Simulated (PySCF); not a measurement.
Checking a proposed structure

A compound C$_{4}$H$_{9}$NO$_{2}$Si$_{2}$ gives the data below (simulated from a calculation) and was assigned the structure `C=C[C@@H](O[SiH3])O[SiH2]C#N`.

¹³C{¹H} NMR (computed): δ 158.5 (C), 94.4 (C), 82.0 (C), 42.4 (CH2).

¹H NMR (400 MHz, computed): δ 6.33 (br s, 1H), 4.77 (s, 6H), 3.92 (s, 2H).

- geometry: GFN2-xTB
- GIAO PBE0/pcSseg-1 shieldings
- code: PySCF 2.14
- single conformer, fast rotation and ring inversion assumed for equivalent nuclei, in vacuum, relativity neglected

δ = σ(ref) − σ, references computed at the same level: ¹H (σ = 31.72 ppm), ¹³C (σ = 186.93 ppm) vs TMS.

Q: Compare with the shifts computed for the proposed structure, pairing carbons in order of shift.

A: Structure with atom numbers: `[CH2:1]=[CH:2][C@@H:3]([O:4][SiH3:5])[O:6][SiH2:7][C:8]#[N:9]`. Hydrogens are named by the atom that carries them.

```
atom  computed for proposal  given list  difference
  C2                  146.3       158.5       -12.2
  C8                  127.1        94.4       +32.7
  C1                  124.6        82.0       +42.6
  C3                  100.8        42.4       +58.4
```

The rms difference is 40.2 ppm and the largest +58.4 ppm at C3 (sp3 carbon bearing two oxygens). The carbon types in order of shift don't match either: CH, C, CH2, CH for the proposal against C, C, C, CH2 in the data. The proposal doesn't fit.

Q: Which isomer fits?

A: SMILES O=C(O)C#CCN([SiH3])[SiH3].

Carbon types of the structure: 3 × C, 1 × CH2, leaving 7 H on heteroatoms. δC 158.5: carboxylic acid carbon; lone-pair donation from the attached heteroatom keeps it upfield of a ketone carbonyl. δC 94.4, 82.0: alkyne carbon; the triple bond shields along its axis, which puts it between sp3 and sp2 carbons. δH 6.33: hydrogen on an acid hydroxyl oxygen; exchangeable; this is the value without hydrogen bonding to other molecules. δH 3.92: hydrogen on a propargylic sp3 CH2 bonded to N; its carbon carries N, an electronegative neighbour.

Other isomers checked: [SiH3]OCc1cnoc1[SiH3] (rms 40.5 ppm).

The data come from this structure; uniqueness wasn't tested.

The OH or NH signal is concentration- and solvent-dependent in practice; the value given is the gas-phase one. Shifts are as computed. Against solution values, carbons near 30 ppm lie about +3 ppm off and those near 130 ppm about +5 ppm. Of 1309 compounds with measured shifts, 239 miss one by over three times the rms of a fit or turn the order of signals round; such compounds aren't used in these exercises. The C=O carbon of an acid or of an amide with N–H lies up to 10 ppm further downfield in solution, through hydrogen bonding that the calculation lacks. No couplings were computed; multiplicities are counted from neighbouring protons, with m where these are inequivalent, close in shift, in a saturated or five-membered ring or joined by F or P, and br s for small geminal =CH2 splittings.

Run times: 3 timed runs behind this (PBE0/pcSseg-1 NMR shielding; inputs of 18 atoms) took 68 to 79 s of wall time each, on one thread of Arm Neoverse N1 or Arm Neoverse V1. The hosts were shared with other jobs, which can slow a run.
